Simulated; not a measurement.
The numbers below are computed, except where a source is named.
U8+, 84 electrons, occupied as [Hg] 6p4. Code: a radial shooting solver on a logarithmic mesh with Libxc functionals. Model: scalar-relativistic Kohn-Sham, PBEsol, spin-polarised, spherical densities, finite nucleus; open shells are filled with parallel spins first (spin-orbit coupling, left out, can overturn this in heavy ions); Fermi nuclear charge, rms radius 5.8571 fm.

Normalised radial functions P(r) = r R(r), r in bohr:

```
   r/bohr * 6s down (the largest magnitude, 1.06, reaches the edge; | marks zero)
 0.000547                             |*
0.0008425                             | *
 0.001298                             | *
 0.001999                             |  *
 0.003079                             |  *
 0.004743                             |   *
 0.007364                             |  *
  0.01134                             | *
  0.01747                            *|
  0.02691                         *   |
  0.04146                        *    |
  0.06386                             *
  0.09836                             |      *
   0.1515                             | *
   0.2334                   *         |
   0.3595                             *
   0.5582                             |               *
   0.8597                     *       |
    1.324  *                          |
     2.04                 *           |
    3.142                            *|
     4.84                             *
```

6s down: eigenvalue -142.70 eV, 5 radial nodes at r = 0.0154, 0.0633, 0.163, 0.358, 0.772 bohr, <r> = 1.36 bohr, 90 % of the charge inside 1.90 bohr.

Run time: the run behind this took 0.33 s on one thread (processor not recorded).
